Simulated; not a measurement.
CuCp(CO) (C6H5CuO). The state is a singlet with charge 0. Geometry PBE-D4/def2-SVP.

Cartesian coordinates in Å:
```
Cu -0.8046 0.3406 -0.5869
C -0.1326 -1.0813 0.9534
C 0.0897 0.2560 1.4228
C 1.0122 0.8926 0.5273
C 1.3600 -0.0513 -0.4956
C 0.6524 -1.2712 -0.2323
H -0.7805 -1.8307 1.4246
H -0.3582 0.7087 2.3160
H 1.3934 1.9174 0.6156
H 2.0538 0.1252 -1.3268
H 0.7102 -2.1912 -0.8268
C -2.1552 0.9079 -1.5727
O -3.0406 1.2771 -2.2187
```

Task: Estimate the orbital energies around the gap (eV) with PBE-D4/def2-TZVP, PBE-D4/def2-TZVPD, revPBE-D4/def2-TZVPD, PBE0-D4/def2-SVP, CAM-B3LYP-D4/def2-TZVP.

Result: 
```json
{"orbital": "HOMO−9", "PBE-D4/def2-TZVP": "-9.74", "PBE-D4/def2-TZVPD": "-9.78", "revPBE-D4/def2-TZVPD": "-9.70", "PBE0-D4/def2-SVP": "-10.98", "CAM-B3LYP-D4/def2-TZVP": "-12.53"}
{"orbital": "HOMO−8", "PBE-D4/def2-TZVP": "-9.14", "PBE-D4/def2-TZVPD": "-9.17", "revPBE-D4/def2-TZVPD": "-9.12", "PBE0-D4/def2-SVP": "-10.45", "CAM-B3LYP-D4/def2-TZVP": "-11.92"}
{"orbital": "HOMO−7", "PBE-D4/def2-TZVP": "-9.14", "PBE-D4/def2-TZVPD": "-9.17", "revPBE-D4/def2-TZVPD": "-9.12", "PBE0-D4/def2-SVP": "-10.45", "CAM-B3LYP-D4/def2-TZVP": "-11.92"}
{"orbital": "HOMO−6", "PBE-D4/def2-TZVP": "-7.90", "PBE-D4/def2-TZVPD": "-7.93", "revPBE-D4/def2-TZVPD": "-7.85", "PBE0-D4/def2-SVP": "-9.49", "CAM-B3LYP-D4/def2-TZVP": "-11.02"}
{"orbital": "HOMO−5", "PBE-D4/def2-TZVP": "-7.90", "PBE-D4/def2-TZVPD": "-7.93", "revPBE-D4/def2-TZVPD": "-7.85", "PBE0-D4/def2-SVP": "-9.49", "CAM-B3LYP-D4/def2-TZVP": "-11.02"}
{"orbital": "HOMO−4", "PBE-D4/def2-TZVP": "-7.25", "PBE-D4/def2-TZVPD": "-7.27", "revPBE-D4/def2-TZVPD": "-7.18", "PBE0-D4/def2-SVP": "-9.19", "CAM-B3LYP-D4/def2-TZVP": "-10.81"}
{"orbital": "HOMO−3", "PBE-D4/def2-TZVP": "-7.25", "PBE-D4/def2-TZVPD": "-7.27", "revPBE-D4/def2-TZVPD": "-7.18", "PBE0-D4/def2-SVP": "-9.19", "CAM-B3LYP-D4/def2-TZVP": "-10.81"}
{"orbital": "HOMO−2", "PBE-D4/def2-TZVP": "-6.97", "PBE-D4/def2-TZVPD": "-7.00", "revPBE-D4/def2-TZVPD": "-6.90", "PBE0-D4/def2-SVP": "-8.67", "CAM-B3LYP-D4/def2-TZVP": "-10.26"}
{"orbital": "HOMO−1", "PBE-D4/def2-TZVP": "-5.49", "PBE-D4/def2-TZVPD": "-5.53", "revPBE-D4/def2-TZVPD": "-5.44", "PBE0-D4/def2-SVP": "-6.23", "CAM-B3LYP-D4/def2-TZVP": "-7.50"}
{"orbital": "HOMO", "PBE-D4/def2-TZVP": "-5.49", "PBE-D4/def2-TZVPD": "-5.53", "revPBE-D4/def2-TZVPD": "-5.44", "PBE0-D4/def2-SVP": "-6.23", "CAM-B3LYP-D4/def2-TZVP": "-7.50"}
{"orbital": "LUMO", "PBE-D4/def2-TZVP": "-2.24", "PBE-D4/def2-TZVPD": "-2.29", "revPBE-D4/def2-TZVPD": "-2.19", "PBE0-D4/def2-SVP": "-1.31", "CAM-B3LYP-D4/def2-TZVP": "-0.33"}
{"orbital": "LUMO+1", "PBE-D4/def2-TZVP": "-2.24", "PBE-D4/def2-TZVPD": "-2.29", "revPBE-D4/def2-TZVPD": "-2.19", "PBE0-D4/def2-SVP": "-1.31", "CAM-B3LYP-D4/def2-TZVP": "-0.33"}
{"orbital": "LUMO+2", "PBE-D4/def2-TZVP": "0.01", "PBE-D4/def2-TZVPD": "-0.26", "revPBE-D4/def2-TZVPD": "-0.28", "PBE0-D4/def2-SVP": "0.78", "CAM-B3LYP-D4/def2-TZVP": "1.15"}
{"orbital": "LUMO+3", "PBE-D4/def2-TZVP": "0.17", "PBE-D4/def2-TZVPD": "0.10", "revPBE-D4/def2-TZVPD": "0.19", "PBE0-D4/def2-SVP": "1.60", "CAM-B3LYP-D4/def2-TZVP": "2.47"}
{"orbital": "LUMO+4", "PBE-D4/def2-TZVP": "0.17", "PBE-D4/def2-TZVPD": "0.10", "revPBE-D4/def2-TZVPD": "0.19", "PBE0-D4/def2-SVP": "1.60", "CAM-B3LYP-D4/def2-TZVP": "2.47"}
{"orbital": "LUMO+5", "PBE-D4/def2-TZVP": "1.13", "PBE-D4/def2-TZVPD": "0.37", "revPBE-D4/def2-TZVPD": "0.30", "PBE0-D4/def2-SVP": "2.62", "CAM-B3LYP-D4/def2-TZVP": "3.04"}
```

Wall time of the runs with 13 atoms in the input: PBE0-D4/def2-SVP single point, 6 s; PBE-D4/def2-TZVP single point, 10 s; CAM-B3LYP-D4/def2-TZVP single point, 20 s; revPBE-D4/def2-TZVPD single point, 21 s; PBE-D4/def2-TZVPD single point, 22 s. They ran on 4 threads of Intel Xeon at 2.5 GHz. Launch command: `dft run in.yaml --threads 4 --pin off --events-out ev --progress --plain --max-ram 4787MiB`. The times give a sense of scale, and aren't a controlled comparison. The hosts were shared, so the times are rough. The program was a development build.
